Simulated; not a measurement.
Question: Cf79+, configuration [Ar] 3d1. Calculated with a radial shooting solver on a logarithmic mesh with Libxc functionals: scalar-relativistic Kohn-Sham, BLYP, spin-polarised, spherical densities, finite nucleus; open shells are filled with parallel spins first (spin-orbit coupling, left out, can overturn this in heavy ions); Fermi nuclear charge, rms radius 5.84 fm (estimated from 0.836 A^(1/3) + 0.57 fm). Some entries of the table are withheld. Estimate them.

| orbital | occ. | eigenvalue (hartree) | r(max) (bohr) |
|---|---|---|---|
| 1s up | 1 | -5238.200 | 0.007211 |
| 1s down | 1 | -5238.196 | 0.007211 |
| 2s up | 1 | -1206.943 | 0.04357 |
| 2s down | 1 | -1206.667 | 0.04357 |
| 2p up | 3 | -1027.346 | 0.03790 |
| 2p down | 3 | -1027.102 | 0.03789 |
| 3s up | 1 | -470.1004 | 0.1205 |
| 3s down | 1 | -469.7207 | 0.1205 |
| 3p up | 3 | -419.0833 | 0.1233 |
| 3p down | 3 | -418.7199 | 0.1233 |
| 3d up | 1 | -385.7146 | (1) |
| 3d down | 0 | -385.2557 | (2) |
| 4s up | 0 | -245.1701 | 0.2447 |
| 4s down | 0 | -245.0071 | 0.2448 |
| 4p up | 0 | -225.1434 | 0.2559 |
| 4p down | 0 | -224.9917 | 0.2561 |

Answer: 
(1) 3d up r(max) (bohr): 0.09935
(2) 3d down r(max) (bohr): 0.09939

Timing: the run behind this took 0.13 s on one thread (processor not recorded).
